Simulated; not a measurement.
C3H11AlO2 (`C[OH+][Al-]([CH3])([CH3])[OH]`), relaxed with RKS PBE-D4/def2-SVP from a rough embedded geometry. The force threshold is 0.03 eV/Å; the program also tests the step.

Total charge 0; spin multiplicity 1.

Start:

```xyz
17

C     0.510   -1.211    1.570
O     1.216   -0.904    0.416
Al    0.215    0.266   -0.635
C    -0.092    1.944    0.434
C    -1.465   -0.565   -1.200
O     1.240    0.707   -2.113
H     1.110   -1.954    2.188
H     0.253   -0.394    2.210
H    -0.419   -1.826    1.233
H     2.001   -0.369    0.730
H    -1.043    1.760    1.021
H    -0.345    2.765   -0.312
H     0.676    2.157    1.022
H    -2.212   -0.522   -0.424
H    -1.850   -0.023   -2.113
H    -1.248   -1.661   -1.484
H     1.455   -0.169   -2.542
```

```
step  energy (eV)  largest force (eV/Å)  largest move (Å)
   1  -13962.0884                 5.993             0.000
   2  -13963.0102                 1.945             0.186
   3  -13963.2610                 1.246             0.091
   4  -13963.3601                 0.364             0.094
   5  -13963.3831                 0.186             0.098
   6  -13963.3893                 0.230             0.124
   7  -13963.4029                 0.197             0.075
   8  -13963.4099                 0.155             0.098
   9  -13963.4117                 0.474             0.195
  10  -13963.4293                 0.276             0.056
  11  -13963.4554                 0.149             0.200
  12  -13963.4847                 0.337             0.197
  13  -13963.5048                 0.384             0.197
  14  -13963.5246                 0.271             0.114
  15  -13963.5382                 0.403             0.131
  16  -13963.5458                 0.142             0.073
  17  -13963.5474                 0.060             0.036
  18  -13963.5483                 0.037             0.028
  19  -13963.5487                 0.042             0.020
  20  -13963.5489                 0.036             0.024
  21  -13963.5490                 0.008             0.009
```

End:

```xyz
17

C     0.891   -1.030    1.922
O     0.622   -1.166    0.523
Al   -0.118    0.282   -0.687
C    -0.388    1.827    0.506
C    -1.578   -0.490   -1.765
O     1.556    0.121   -1.336
H     1.487   -1.895    2.280
H     1.427   -0.085    2.151
H    -0.080   -1.024    2.452
H     1.450   -1.042   -0.046
H    -1.147    1.635    1.295
H    -0.751    2.710   -0.064
H     0.550    2.141    1.013
H    -2.492   -0.655   -1.155
H    -1.876    0.184   -2.598
H    -1.305   -1.467   -2.219
H     1.752   -0.046   -2.271
```

Hardware: 4 threads of an Arm Neoverse V2 on a shared host. Wall time 36 s, peak host memory 0.2 GiB.
